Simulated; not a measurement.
Consider the isomerisation: `CB(F)[SiH2]F` → `FB(F)C[SiH3]`.

Computed with an electronic-structure code on PBE0-D4/def2-TZVP structures; ΔE is electronic, products minus reactants. CBS: MP2 limit from def2 TZ/QZ plus the TZ coupled-cluster correction, frozen cores. Each species was taken in one conformer, which may not be the lowest.

`CB(F)[SiH2]F`:

```xyz
10

C    -1.328   -0.210   -0.849
B    -0.087   -0.719   -0.065
F     0.119   -2.029    0.065
Si    1.295    0.494    0.823
F     0.896    2.033    0.570
H    -1.920   -1.009   -1.299
H    -1.969    0.371   -0.175
H    -1.024    0.500   -1.627
H     1.359    0.283    2.295
H     2.659    0.286    0.263
```

`FB(F)C[SiH3]`:

```xyz
10

F    -1.216   -0.208   -2.128
B    -1.282    0.177   -0.863
F    -2.450    0.008   -0.265
C    -0.055    0.751   -0.117
Si    0.980   -0.592    0.710
H    -0.367    1.439    0.673
H     0.609    1.277   -0.809
H     0.159   -1.334    1.702
H     2.136    0.030    1.406
H     1.485   -1.549   -0.308
```

```json
{"species": "`CB(F)[SiH2]F`", "MP2/def2-TZVPP energy (Eh)": "-554.40772"}
{"species": "`FB(F)C[SiH3]`", "MP2/def2-TZVPP energy (Eh)": "-554.43635"}
```

**Question.** Work out ΔE.

**Answer.** ΔE = (-554.43635) − (-554.40772) = -0.02863 Eh = -75.2 kJ/mol. CCSD(T)/CBS gives -66.2 kJ/mol.

Largest T1 diagnostic among the species: 0.013.

From PBE to PBE0 (25 % exact exchange), in def2-TZVPP and without D4, ΔE moves by −5.1 kJ/mol.

Wall times of runs on species here (10 atoms): PBE0-D4/def2-TZVPP single point (2 runs), 1.8 to 2.3 s each; PBE0-D4/def2-TZVP relaxation (2 runs), 32 to 74 s each; CCSD(T)/def2-TZVPP single point (2 runs), 70 s to 2 min each. They ran on 4 threads of Arm Neoverse V1 or Intel Xeon Platinum 8488C. The hosts were shared, and the program was a development build.
